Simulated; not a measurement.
Results of a calculation; reference values are marked as such.
All-electron atom: the oganesson ion Og6+ in [Rn] 5f14 6d9 7s2 7p1 (not the ground configuration). Level of theory: scalar-relativistic Kohn-Sham, PBEsol, spin-polarised, spherical densities, finite nucleus; open shells are filled with parallel spins first (spin-orbit coupling, left out, can overturn this in heavy ions); Fermi nuclear charge, rms radius 6.14 fm (estimated from 0.836 A^(1/3) + 0.57 fm) (a radial shooting solver on a logarithmic mesh with Libxc functionals).

Radial electron density D(r) = 4 pi r^2 rho(r):

| r (bohr) | D(r) (e/bohr) | spin D(r) |
|---|---|---|
| 0.002285 | 165.8 | -0.0000786 |
| 0.003097 | 186.0 | 0.000169 |
| 0.004231 | 195.0 | 0.000771 |
| 0.005734 | 188.5 | 0.00200 |
| 0.007771 | 170.7 | 0.00432 |
| 0.01053 | 157.3 | 0.00818 |
| 0.01439 | 170.9 | 0.0138 |
| 0.0195 | 214.8 | 0.0199 |
| 0.02643 | 251.1 | 0.0266 |
| 0.03582 | 234.3 | 0.0410 |
| 0.04854 | 199.3 | 0.0761 |
| 0.06631 | 227.1 | 0.106 |
| 0.08987 | 250.0 | 0.0475 |
| 0.1218 | 190.6 | 0.00467 |
| 0.1651 | 186.4 | 0.168 |
| 0.2255 | 185.1 | 0.106 |
| 0.3056 | 101.2 | 0.0560 |
| 0.4142 | 87.53 | 0.392 |
| 0.5614 | 73.97 | 0.0639 |
| 0.7608 | 41.24 | 0.441 |
| 1.039 | 24.98 | 1.11 |
| 1.409 | 12.84 | 1.06 |
| 1.909 | 4.445 | 0.979 |
| 2.587 | 0.8964 | 0.454 |
| 3.535 | 0.07552 | 0.0606 |
| 4.791 | 0.001881 | 0.00178 |

D(r) has 5 maxima, at r = 0.00433, 0.0282, 0.0836, 0.195, 0.445 bohr, and minima at 0.0110, 0.0505, 0.142, 0.367 bohr, inside which lie 1.76, 10.36, 30.15, 62.91 electrons.

Timing: the run behind this took 0.4 s of wall time on one thread (processor not recorded).
